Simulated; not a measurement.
Reactions of CH$_{5}$ClGaN (`[NH2][GaH][CH2]Cl`).

Program: an electronic-structure code. Geometries: PBE0-D4/def2-TZVP. ΔE: electronic, gas phase. CBS: MP2 limit from def2 TZ/QZ plus the TZ coupled-cluster correction, frozen cores. This one scheme is used for every species, atoms too. For atomizations the MP2-based limit and the directly extrapolated one differ by several kJ/mol either way, and by 10 to 25 for some Ge, Se and Sn compounds, so smaller differences from it don't rank the levels. DFT in def2-TZVPP. Open shells (•) are unrestricted, without spin–orbit coupling. Spin–orbit coupling would lower the free atoms: a little for C, Cl; clearly for Ga. def2 core potentials past Kr. For Ga, In, Se, Te outer-core shells are correlated without core-valence functions, so the limit isn't a true one: a few kJ/mol of doubt a bond, and 10 to 20 or more in all where bonds break to atoms. Scalar relativity is left out up to krypton. One conformer a species, not always the lowest. Close contacts that the SMILES don't draw, and that count in the energies: Cl···Al 2.59 Å in `[OH][Al]([F])[CH2]Cl`.

```json
{"reaction": "`[NH2][GaH][CH2]Cl` + H–F → `[NH2][GaH][CH2]F` + HCl", "r2SCAN-D4 (kJ/mol)": "35", "CCSD(T)/CBS(def2) (kJ/mol)": "48"}
{"reaction": "`[NH2][GaH][CH2]Cl` + `[SiH3][SiH3]` → `[NH2][GaH][SiH2][SiH3]` + `CCl`", "r2SCAN-D4 (kJ/mol)": "-48", "CCSD(T)/CBS(def2) (kJ/mol)": "-42"}
{"reaction": "`[NH2][GaH][CH2]Cl` + H₂ → `[CH3][GaH][NH2]` + HCl", "r2SCAN-D4 (kJ/mol)": "-93", "CCSD(T)/CBS(def2) (kJ/mol)": "-94"}
{"reaction": "`[NH2][GaH][CH2]Cl` + `[CH3][InH2]` → `[CH3][InH][CH2]Cl` + `[NH2][GaH2]`", "r2SCAN-D4 (kJ/mol)": "2", "CCSD(T)/CBS(def2) (kJ/mol)": "0"}
{"reaction": "`[NH2][GaH][CH2]Cl` + H₂Se → `[NH2][GaH][SeH]` + `CCl`", "r2SCAN-D4 (kJ/mol)": "-125", "CCSD(T)/CBS(def2) (kJ/mol)": "-121"}
{"reaction": "`[NH2][GaH][CH2]Cl` + `[SiH3][TeH]` → `[SiH3][Te]CCl` + `[NH2][GaH2]`", "r2SCAN-D4 (kJ/mol)": "33", "CCSD(T)/CBS(def2) (kJ/mol)": "32"}
{"reaction": "`[NH2][GaH][CH2]Cl` → C• + Cl• + Ga• + 5 H• + N•", "r2SCAN-D4 (kJ/mol)": "2819", "CCSD(T)/CBS(def2) (kJ/mol)": "2832"}
{"reaction": "`[NH2][GaH][CH2]Cl` + `CB(Cl)[SeH]` → `Cl[CH2][GaH][SeH]` + `CB(N)Cl`", "r2SCAN-D4 (kJ/mol)": "-125", "CCSD(T)/CBS(def2) (kJ/mol)": "-118"}
{"reaction": "`[NH2][GaH][CH2]Cl` + `C[CH2][Al]([OH])[F]` → `C[CH2][GaH][NH2]` + `[OH][Al]([F])[CH2]Cl`", "r2SCAN-D4 (kJ/mol)": "-5", "CCSD(T)/CBS(def2) (kJ/mol)": "-2"}
{"reaction": "`[NH2][GaH][CH2]Cl` + `CC=N` → `N=C[CH2][GaH][NH2]` + `CCl`", "r2SCAN-D4 (kJ/mol)": "-12", "CCSD(T)/CBS(def2) (kJ/mol)": "-10"}
```

Largest T1 diagnostic: 0.015, for `[NH2][GaH][SiH2][SiH3]`.

Wall times of runs on species here (2 to 12 atoms): PBE0-D4/def2-TZVPP single point (24 runs), 0.05 to 4.5 s each on 2 to 4 threads; r2SCAN-D4/def2-TZVPP single point (24 runs), 0.2 to 7 s each on 2 to 4 threads; PBE0-D4/def2-TZVP relaxation (24 runs), 0.15 to 82 s each on 2 to 4 threads; CCSD(T)/def2-TZVPP single point (24 runs), 0.1 s to 4.5 min each on 2 to 4 threads, plus one NVIDIA H100 GPU for one of the runs; PBE0-D4/def2-TZVP vibrational analysis (19 runs), 0.15 s to 2.8 min each on 2 to 4 threads. They ran on various AMD EPYC, Arm Neoverse and Intel Xeon processors (where recorded). Some hosts and some GPUs were shared, and the program was a development build.
